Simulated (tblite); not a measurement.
C6H15BSi.
Numbering: `[CH2:1]=[C:2]([CH3:3])[BH:4][SiH2:5][CH2:6][CH2:7][CH3:8]` (hydrogens: H9, H10 on C1; H11, H12, H13 on C3; H14 on B4; H15, H16 on Si5; H17, H18 on C6; H19, H20 on C7; H21, H22, H23 on C8)

Computed with GFN2-xTB (tblite), gas phase: L-BFGS steps from a force-field or distance-geometry start until the largest atomic force falls under 0.01 eV/Å.

Step 10: E = -636.6055 eV
```
atom  x, y, z in Å  |  force x, y, z in eV/Å
C1     -3.7355   -0.7839    0.8606    0.018  -0.003  -0.029
C2     -2.5810   -0.5253    0.2304   -0.030   0.030   0.012
C3     -2.3799    0.8354   -0.3911    0.003  -0.079   0.055
B4     -1.4722   -1.6091    0.1794    0.007   0.038  -0.022
Si5     0.2742   -1.3089   -0.6515    0.040   0.047   0.084
C6      1.2303    0.0789    0.2743   -0.007  -0.042  -0.046
C7      2.6264    0.3094   -0.2900   -0.010   0.025   0.012
C8      3.3683    1.4158    0.4559    0.001  -0.029  -0.025
H9     -4.5416   -0.0665    0.9350    0.021  -0.013  -0.014
H10    -3.9059   -1.7392    1.3294   -0.057   0.034   0.014
H11    -3.3352    1.3128   -0.6002    0.021   0.037  -0.024
H12    -1.8278    1.4730    0.3009   -0.008  -0.022  -0.008
H13    -1.7980    0.7666   -1.3086   -0.074  -0.018   0.023
H14    -1.7293   -2.6375    0.6851    0.011   0.007  -0.002
H15     0.2324   -0.8999   -2.0766    0.021  -0.006   0.045
H16     1.1775   -2.4798   -0.6380    0.014   0.025  -0.038
H17     0.6746    1.0176    0.2280   -0.012  -0.017  -0.032
H18     1.3147   -0.1687    1.3354   -0.009  -0.041  -0.010
H19     3.1968   -0.6210   -0.2259    0.000   0.065  -0.013
H20     2.5431    0.5734   -1.3479    0.044  -0.008   0.057
H21     2.8271    2.3576    0.3860   -0.021  -0.014  -0.012
H22     3.4757    1.1641    1.5098   -0.009  -0.018  -0.017
H23     4.3606    1.5622    0.0363    0.035   0.003  -0.007
```

Step 11: E = -636.6068 eV
```
atom  x, y, z in Å  |  force x, y, z in eV/Å
C1     -3.7360   -0.7841    0.8604   -0.004  -0.006  -0.017
C2     -2.5819   -0.5253    0.2305   -0.016   0.008   0.022
C3     -2.3801    0.8345   -0.3893   -0.016  -0.040   0.021
B4     -1.4731   -1.6090    0.1790    0.020   0.036  -0.011
Si5     0.2752   -1.3073   -0.6490    0.038   0.015   0.046
C6      1.2321    0.0801    0.2746   -0.041  -0.053  -0.032
C7      2.6278    0.3106   -0.2897   -0.041  -0.008   0.007
C8      3.3684    1.4155    0.4553    0.013  -0.005  -0.011
H9     -4.5418   -0.0668    0.9343    0.011   0.003  -0.014
H10    -3.9089   -1.7380    1.3305   -0.047   0.021   0.010
H11    -3.3347    1.3133   -0.6012    0.023   0.033  -0.002
H12    -1.8270    1.4726    0.3017   -0.012  -0.027  -0.013
H13    -1.8012    0.7647   -1.3081   -0.047  -0.017   0.014
H14    -1.7316   -2.6366    0.6861    0.018   0.005  -0.009
H15     0.2353   -0.9009   -2.0756    0.013  -0.002   0.053
H16     1.1798   -2.4785   -0.6415    0.003   0.034  -0.026
H17     0.6733    1.0177    0.2255    0.014  -0.032  -0.009
H18     1.3146   -0.1715    1.3357   -0.005  -0.006  -0.032
H19     3.1975   -0.6195   -0.2265    0.012   0.043  -0.006
H20     2.5448    0.5735   -1.3469    0.036   0.004   0.027
H21     2.8270    2.3566    0.3857   -0.028   0.009  -0.014
H22     3.4756    1.1638    1.5083   -0.007  -0.024   0.017
H23     4.3601    1.5619    0.0369    0.063   0.011  -0.021
```

Step 12: E = -636.6078 eV
```
atom  x, y, z in Å  |  force x, y, z in eV/Å
C1     -3.7367   -0.7843    0.8600   -0.025  -0.008  -0.002
C2     -2.5827   -0.5254    0.2310   -0.002  -0.015   0.024
C3     -2.3807    0.8332   -0.3877   -0.027   0.004  -0.010
B4     -1.4735   -1.6084    0.1785    0.024   0.021   0.006
Si5     0.2766   -1.3061   -0.6464    0.016  -0.020   0.003
C6      1.2328    0.0801    0.2743   -0.040  -0.037  -0.009
C7      2.6281    0.3114   -0.2893   -0.037  -0.021   0.003
C8      3.3687    1.4153    0.4547    0.020   0.017   0.005
H9     -4.5418   -0.0670    0.9335   -0.002   0.019  -0.015
H10    -3.9120   -1.7367    1.3315   -0.037   0.004   0.009
H11    -3.3338    1.3142   -0.6018    0.014   0.027   0.015
H12    -1.8266    1.4717    0.3019   -0.008  -0.027  -0.009
H13    -1.8044    0.7629   -1.3074   -0.021  -0.020   0.000
H14    -1.7330   -2.6357    0.6866    0.024   0.009  -0.017
H15     0.2378   -0.9017   -2.0737    0.007   0.003   0.052
H16     1.1816   -2.4769   -0.6447    0.001   0.030  -0.014
H17     0.6728    1.0171    0.2236    0.021  -0.034   0.006
H18     1.3145   -0.1737    1.3352   -0.003   0.014  -0.036
H19     3.1982   -0.6175   -0.2270    0.023   0.013   0.002
H20     2.5467    0.5736   -1.3457    0.023   0.015  -0.007
H21     2.8264    2.3558    0.3853   -0.022   0.015  -0.012
H22     3.4754    1.1632    1.5074   -0.003  -0.022   0.028
H23     4.3609    1.5618    0.0369    0.055   0.012  -0.021
```

Q: Estimate the geometry and energy of step 13. (The exact step hangs on the optimiser's Hessian estimate; all steps are aligned on step 12, rigid shifts and turns removed.)

A: E = -636.6084 eV, largest force 0.049 eV/Å
```
atom  x, y, z in Å  |  force x, y, z in eV/Å
C1     -3.7377   -0.7846    0.8596   -0.034  -0.007   0.008
C2     -2.5834   -0.5257    0.2318    0.004  -0.024   0.018
C3     -2.3815    0.8322   -0.3866   -0.027   0.025  -0.024
B4     -1.4734   -1.6077    0.1784    0.019   0.008   0.021
Si5     0.2776   -1.3057   -0.6446   -0.009  -0.041  -0.025
C6      1.2326    0.0794    0.2737   -0.014  -0.013   0.005
C7      2.6278    0.3116   -0.2890   -0.009  -0.016  -0.003
C8      3.3694    1.4154    0.4544    0.017   0.023   0.013
H9     -4.5420   -0.0668    0.9326   -0.011   0.028  -0.016
H10    -3.9151   -1.7357    1.3324   -0.031  -0.008   0.009
H11    -3.3330    1.3154   -0.6019   -0.001   0.023   0.024
H12    -1.8265    1.4705    0.3019   -0.001  -0.022  -0.003
H13    -1.8071    0.7613   -1.3069   -0.003  -0.021  -0.012
H14    -1.7340   -2.6348    0.6867    0.029   0.009  -0.021
H15     0.2400   -0.9022   -2.0716    0.001   0.010   0.040
H16     1.1832   -2.4751   -0.6475    0.007   0.017  -0.005
H17     0.6728    1.0160    0.2224    0.014  -0.025   0.011
H18     1.3145   -0.1748    1.3343   -0.003   0.019  -0.022
H19     3.1991   -0.6159   -0.2273    0.025  -0.008   0.008
H20     2.5484    0.5740   -1.3450    0.009   0.019  -0.025
H21     2.8257    2.3556    0.3848   -0.008   0.009  -0.009
H22     3.4753    1.1625    1.5073    0.000  -0.013   0.020
H23     4.3624    1.5621    0.0366    0.025   0.008  -0.011
```

The energy changes by -0.0006 eV. The first-order estimate −F·Δx gives -0.0009 eV and the mean of the old and new forces, exact on a quadratic surface, -0.0006 eV. The step makes an angle of 53° with the force vector and moves no atom by more than 0.004 Å.

The cost below is that of the whole relaxation. Hardware: an Arm Neoverse N1 with one thread (shared host). Cost: 1.7 s wall.
